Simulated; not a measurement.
Cost and result for the atomization energy of CH₈F₂N₂Si₂ (`N[Si@H](F)C[Si@@H](N)F`) (15 atoms, 14 bonds).

```xyz
15

N     1.765    0.918   -1.306
Si    1.420    1.060    0.359
F     2.827    0.883    1.106
C     0.248   -0.278    0.897
Si   -1.043   -0.782   -0.334
N    -2.444   -1.323    0.456
F    -1.310    0.503   -1.281
H     2.586    1.366   -1.681
H     1.002    0.945   -1.965
H     0.916    2.384    0.812
H     0.841   -1.171    1.128
H    -0.233    0.033    1.830
H    -0.607   -1.842   -1.271
H    -3.170   -1.817   -0.037
H    -2.796   -0.878    1.287
```

The species carries charge 0 and has multiplicity 1. The geometry is a stationary point of PBE0-D4/def2-TZVP. It is one conformer, not always the lowest. Program: an electronic-structure code. All runs use 2 threads of an AMD EPYC 7R13 on a shared host and a share of an NVIDIA H100 80 GB. Times are those of one run each, without the atoms' runs, and a repeat can differ threefold. Electronic energies, without spin–orbit coupling; frozen cores. CCSD(T)/CBS adds CCSD(T) − MP2 in def2-TZVPP to the MP2 limit, and its time is that of the two runs behind it. T1 = 0.011. B3LYP takes the VWN-RPA correlation (the form of Gaussian; ORCA's B3LYP/G).

CCSD(T)/CBS is a level of theory with its own doubt, some kJ/mol a heavy atom from the limit and from the frozen cores, so smaller differences don't rank the functionals.

| level | functions | wall time | atomization (kJ/mol) | difference from CCSD(T)/CBS | per bond |
| --- | --- | --- | --- | --- | --- |
| PBE-D4/def2-TZVPP (with forces) | 351 | 3.6 s | 5741.8 | 38.8 | 2.8 |
| PBE0-D4/def2-TZVPP | 351 | 3.9 s | 5645.1 | -57.9 | -4.1 |
| r2SCAN-D4/def2-TZVPP (with forces) | 351 | 4.2 s | 5671.2 | -31.8 | -2.3 |
| ωB97X-V/def2-TZVPP | 351 | 4.3 s | 5714.5 | 11.5 | 0.8 |
| B2PLYP/def2-TZVPP | 351 | 4.3 s | 5622.4 | -80.6 | -5.8 |
| B3LYP-D4/def2-TZVPP (with forces) | 351 | 5.5 s | 5681.8 | -21.2 | -1.5 |
| ωB97M-V/def2-TZVPP (with forces) | 351 | 6.5 s | 5711.4 | 8.4 | 0.6 |
| MP2/def2-QZVPP | 665 | 7 s | 5735.9 | 32.9 | 2.3 |
| CCSD(T)/def2-TZVPP | 351 | 19 s | 5525.0 | -178.0 | -12.7 |
| CCSD(T)/CBS(def2) | – | 26 s | 5703.0 | 0.0 | 0.0 |

From PBE to PBE0 (25 % exact exchange), in def2-TZVPP and without D4, the atomization energy moves by −91.2 kJ/mol: exact exchange takes away binding that semilocal exchange gives to molecules. The D4 term adds +58.5 kJ/mol with B3LYP and +31.1 kJ/mol with PBE0; it sums over pairs of atoms, weighted by their polarisabilities, and B3LYP, whose exchange is more repulsive, gets the larger term. In def2-TZVPP, CCSD(T) changes the Hartree–Fock value by +1412.0 kJ/mol (the triples alone add +76.5 kJ/mol) and MP2 changes it by +1515.1 kJ/mol; breaking electron pairs costs correlation energy, which Hartree–Fock lacks.
